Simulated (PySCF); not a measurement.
Isomers of C9H18, mass 126.141 u with the commonest isotopes. The calculation used PySCF, PBE0-D3(BJ)/def2-SVP geometry optimisation, gas phase. One conformer each, none proved a minimum here; rigid rotors.

Question: Order these by rotational constant A, smallest first.
A. `[CH3:1][C:2]([CH3:3])([CH3:4])[CH:5]1[CH2:6][CH2:7][CH2:8][CH2:9]1` with C2–C5–C6–C7 -169°, C5–C6–C7–C8 25°, C6–C7–C8–C9 0°, C7–C8–C9–C5 -25°
B. `[CH3:1][CH2:2][CH2:3][CH:4]1[CH2:5][CH2:6][CH2:7][CH2:8][CH2:9]1` with C1–C2–C3–C4 175°, C2–C3–C4–C5 -172°, C3–C4–C5–C6 180°, C4–C5–C6–C7 55°, C5–C6–C7–C8 -55°, C6–C7–C8–C9 55°
C. `[CH3:1][C@@H:2]([CH:3]1[CH2:4][CH2:5]1)[C:6]([CH3:7])([CH3:8])[CH3:9]` with C1–C2–C3–C4 -72°
D. `[CH2:1]=[C:2]([CH3:3])[CH2:4][C:5]([CH3:6])([CH3:7])[CH2:8][CH3:9]` with C1–C2–C4–C5 -86°, C2–C4–C5–C6 66°, C4–C5–C8–C9 -175° (2,4,4-trimethyl-1-hexene)

Answer: D (2213 MHz), C (2352 MHz), A (2722 MHz), B (3745 MHz).

Question: Order these by radius of gyration √(Σ m r²/M), smallest first.
A. `[CH3:1][C@@H:2]([CH:3]1[CH2:4][CH2:5]1)[C:6]([CH3:7])([CH3:8])[CH3:9]` with C1–C2–C3–C4 -72°
B. `[CH2:1]=[C:2]([CH3:3])[CH2:4][C:5]([CH3:6])([CH3:7])[CH2:8][CH3:9]` with C1–C2–C4–C5 -86°, C2–C4–C5–C6 66°, C4–C5–C8–C9 -175° (2,4,4-trimethyl-1-hexene)
C. `[CH3:1][CH2:2][CH2:3][CH:4]1[CH2:5][CH2:6][CH2:7][CH2:8][CH2:9]1` with C1–C2–C3–C4 175°, C2–C3–C4–C5 -172°, C3–C4–C5–C6 180°, C4–C5–C6–C7 55°, C5–C6–C7–C8 -55°, C6–C7–C8–C9 55°

Answer: A (2.140 Å), B (2.223 Å), C (2.467 Å).

Question: Order these by rotational constant B, largest first.
A. `[CH2:1]=[C:2]([CH3:3])[CH2:4][C:5]([CH3:6])([CH3:7])[CH2:8][CH3:9]` with C1–C2–C4–C5 -86°, C2–C4–C5–C6 66°, C4–C5–C8–C9 -175° (2,4,4-trimethyl-1-hexene)
B. `[CH3:1][CH2:2][CH2:3][CH:4]1[CH2:5][CH2:6][CH2:7][CH2:8][CH2:9]1` with C1–C2–C3–C4 175°, C2–C3–C4–C5 -172°, C3–C4–C5–C6 180°, C4–C5–C6–C7 55°, C5–C6–C7–C8 -55°, C6–C7–C8–C9 55°
C. `[CH3:1][C:2]([CH3:3])([CH3:4])[CH:5]1[CH2:6][CH2:7][CH2:8][CH2:9]1` with C2–C5–C6–C7 -169°, C5–C6–C7–C8 25°, C6–C7–C8–C9 0°, C7–C8–C9–C5 -25°
D. `[CH3:1][C@@H:2]([CH:3]1[CH2:4][CH2:5]1)[C:6]([CH3:7])([CH3:8])[CH3:9]` with C1–C2–C3–C4 -72°

Answer: D (1177 MHz), C (1101 MHz), A (1051 MHz), B (772.0 MHz).

| SMILES | point group | Ia (u·Å²) | Ib (u·Å²) | Ic (u·Å²) | κ | μa (D) | μb (D) | μc (D) |
| --- | --- | --- | --- | --- | --- | --- | --- | --- |
| C[C@@H](C1CC1)C(C)(C)C | C1 | 214.86 | 429.35 | 511.48 | -0.72 | 0.01 | 0.02 | 0.07 |
| C=C(C)CC(C)(C)CC | C1 | 228.42 | 480.93 | 537.61 | -0.83 | 0.29 | 0.30 | 0.27 |
| CC(C)(C)C1CCCC1 | Cs | 185.65 | 458.85 | 515.68 | -0.86 | 0.00 | 0.00 | 0.01 |
| CCCC1CCCCC1 | C1 | 134.94 | 654.61 | 745.75 | -0.94 | 0.02 | 0.05 | 0.05 |

Timing: 4 timed runs behind this (PBE0-D3(BJ)/def2-SVP geometry optimisation; inputs of 27 atoms) took 99 s to 8.1 min of wall time each, on one thread of Arm Neoverse V2 (where recorded). Some hosts were shared, so the times are rough.
